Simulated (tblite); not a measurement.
C₄H₄BrOPS.
Bonds: C1–O2, O2–C3, C3–S4 (aromatic), S4–C5 (aromatic), C5–P6 (aromatic), P6–C7 (aromatic), C7–Br8, C3–C7 (aromatic). Hydrogens: H9, H10, H11 on C1; H12 on C5.

Computed with GFN2-xTB (tblite), gas phase: L-BFGS steps from a force-field or distance-geometry start until the largest atomic force falls under 0.01 eV/Å.

Step 7: E = -666.1154 eV
```
atom  x, y, z in Å  |  force x, y, z in eV/Å
C1     -1.7864   -0.6403    1.1098    0.006  -0.023  -0.004
O2     -1.0578    0.4997    0.7197   -0.026   0.048  -0.015
C3      0.0494    0.3490   -0.0157    0.023   0.040   0.040
S4      0.6489   -1.2045   -0.5116   -0.086  -0.092   0.032
C5      2.0157   -0.5923   -1.3543    0.007   0.033   0.007
P6      2.2637    1.0892   -1.3910    0.115  -0.083  -0.079
C7      0.8131    1.4029   -0.4263    0.091  -0.067  -0.085
Br8     0.3648    3.1935   -0.0010   -0.157   0.070   0.105
H9     -2.6299   -0.2612    1.6844    0.016  -0.029  -0.005
H10    -1.1837   -1.3083    1.7314    0.062   0.018   0.033
H11    -2.1519   -1.2053    0.2472    0.019   0.049  -0.072
H12     2.6552   -1.3231   -1.8187   -0.070   0.036   0.042
```

Step 8: E = -666.1182 eV
```
atom  x, y, z in Å  |  force x, y, z in eV/Å
C1     -1.7840   -0.6399    1.1083    0.018  -0.007  -0.005
O2     -1.0576    0.5017    0.7199   -0.004   0.029  -0.031
C3      0.0487    0.3480   -0.0153    0.052   0.042   0.022
S4      0.6449   -1.2090   -0.5090   -0.008   0.018  -0.013
C5      2.0135   -0.5910   -1.3534   -0.039  -0.087   0.032
P6      2.2645    1.0884   -1.3910    0.097  -0.060  -0.069
C7      0.8135    1.4007   -0.4270    0.052  -0.001  -0.052
Br8     0.3571    3.1934    0.0038   -0.129  -0.002   0.081
H9     -2.6252   -0.2556    1.6815   -0.015  -0.070   0.014
H10    -1.1786   -1.3080    1.7283    0.038   0.031   0.036
H11    -2.1470   -1.2046    0.2441    0.006   0.057  -0.057
H12     2.6514   -1.3248   -1.8164   -0.068   0.051   0.041
```

Q: Estimate the geometry and energy of step 9. (The exact step hangs on the optimiser's Hessian estimate; all steps are aligned on step 8, rigid shifts and turns removed.)

A: E = -666.1203 eV, largest force 0.157 eV/Å
```
atom  x, y, z in Å  |  force x, y, z in eV/Å
C1     -1.7820   -0.6398    1.1072    0.028   0.014  -0.010
O2     -1.0577    0.5037    0.7194    0.022   0.012  -0.040
C3      0.0493    0.3481   -0.0144    0.062   0.035   0.002
S4      0.6416   -1.2121   -0.5073    0.032   0.094  -0.031
C5      2.0112   -0.5910   -1.3520   -0.065  -0.135   0.047
P6      2.2674    1.0864   -1.3926    0.048  -0.035  -0.037
C7      0.8152    1.3991   -0.4287    0.017   0.061  -0.018
Br8     0.3490    3.1935    0.0089   -0.093  -0.074   0.052
H9     -2.6224   -0.2535    1.6799   -0.028  -0.092   0.022
H10    -1.1744   -1.3070    1.7271    0.016   0.042   0.023
H11    -2.1436   -1.2030    0.2408    0.005   0.055  -0.033
H12     2.6477   -1.3252   -1.8142   -0.045   0.024   0.025
```

The energy changes by -0.0022 eV. The first-order estimate −F·Δx gives -0.0030 eV and the mean of the old and new forces, exact on a quadratic surface, -0.0022 eV. The step makes an angle of 50° with the force vector and moves no atom by more than 0.010 Å.

The cost below is that of the whole relaxation. Hardware: Arm Neoverse V1, one thread, shared host with 64 logical CPUs at a one-minute load of 34. Cost: 0.31 s.
